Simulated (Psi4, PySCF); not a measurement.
PySCF was given this input:
```python
from pyscf import gto, scf, mp

mol = gto.M(
    atom='''
C     1.007757   -0.507189    0.649558
C     1.574596   -0.207902   -0.444326
C     0.286169    0.670688   -0.794746
C    -0.860677   -0.303339   -1.096208
C    -1.206903   -0.891858    0.035658
C    -0.324889   -0.280327    1.146565
C    -0.223623    1.179099    0.598087
H     2.455566   -0.341088   -1.028244
H     0.557761    1.419296   -1.535347
H    -1.282668   -0.414232   -2.076634
H    -1.956287   -1.632883    0.229078
H    -0.580270   -0.465581    2.180813
H     0.485617    1.811157    1.129810
H    -1.194296    1.668305    0.532996
''',
    basis='6-31g**',
    charge=1,
    spin=0,
    verbose=4,
)

mf = scf.RHF(mol)
mf.kernel()

pt = mp.MP2(mf, frozen=7)
pt.kernel()
print('E(MP2) = %.10f' % pt.e_tot)
```

Problem. Write the same job for Psi4.

Solution. One answer among several that fit: 
```
memory 2 GB

molecule {
1 1
C     1.00775667   -0.50718919    0.64955833
C     1.57459594   -0.20790200   -0.44432636
C     0.28616887    0.67068807   -0.79474625
C    -0.86067672   -0.30333945   -1.09620792
C    -1.20690326   -0.89185840    0.03565808
C    -0.32488913   -0.28032693    1.14656518
C    -0.22362313    1.17909873    0.59808695
H     2.45556630   -0.34108755   -1.02824420
H     0.55776112    1.41929589   -1.53534718
H    -1.28266768   -0.41423195   -2.07663360
H    -1.95628694   -1.63288285    0.22907774
H    -0.58026956   -0.46558062    2.18081297
H     0.48561711    1.81115741    1.12981011
H    -1.19429584    1.66830475    0.53299621
}

set {
  basis 6-31g**
  freeze_core true
  mp2_type conv
  scf_type pk
  puream true
  d_convergence 1e-8
}

energy('mp2')
print_variables()
```

Both were run: PySCF gave -269.631542 Eh and Psi4 -269.631543 Eh, 0.000 mEh apart.
